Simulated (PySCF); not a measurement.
C6H13NP2Si.
SMILES: `C[Si](P)(P)[C@@H]1CC[C@@H]1C#N`

Torsions of this conformer, `[CH3:1][Si:2]([PH2:3])([PH2:4])[C@@H:5]1[CH2:6][CH2:7][C@@H:8]1[C:9]#[N:10]`: C1–Si2–C5–C6 -66°, H–P3–Si2–C1 -157°, H–P3–Si2–C1 -63°, H–P4–Si2–C1 162°, H–P4–Si2–C1 67°.

The closed-shell ground state was solved at several levels (PySCF, density fitting, gas phase, non-relativistic). Isolated species at its PBE0-D3(BJ)/def2-SVP geometry (one conformer only).

```
         level  basis functions  HOMO (eV)  LUMO (eV)  gap (eV)  dipole (D)
PBE0/def2-SVPD              316      -6.82      -0.10      6.72        4.02
  PBE/pcSseg-1              256      -5.81      -0.96      4.85        3.72
```

**Question.** Estimate the row for PBE0/pcSseg-1, a basis of 256 functions; the other rows only guide the guess.

**Answer.** HOMO -6.88 eV, LUMO -0.07 eV, gap 6.81 eV, dipole 3.79 D.

**Question.** Over all these levels, which gives the widest orbital gap and which the narrowest?

**Answer.** PBE0/pcSseg-1 (global hybrid, 25 % exact exchange) has the widest, 6.81 eV, and PBE/pcSseg-1 (GGA) the narrowest, 4.85 eV. The two share the basis. From the narrowest to the widest the HOMO moves by -1.07 eV and the LUMO by +0.89 eV.

**Question.** How far do the dipole and the HOMO energy spread over the levels?

**Answer.** The dipole runs from 3.72 to 4.02 D (mean 3.84 D) and the HOMO from -6.88 to -5.81 eV.

Wall times with 23 atoms in the input: PBE0/pcSseg-1 NMR shielding, 92 s; PBE/pcSseg-1 NMR shielding, 1.7 min; TDDFT PBE0/def2-SVPD, 4.6 min. They ran on one thread (processor not recorded). This isn't a like-for-like benchmark.
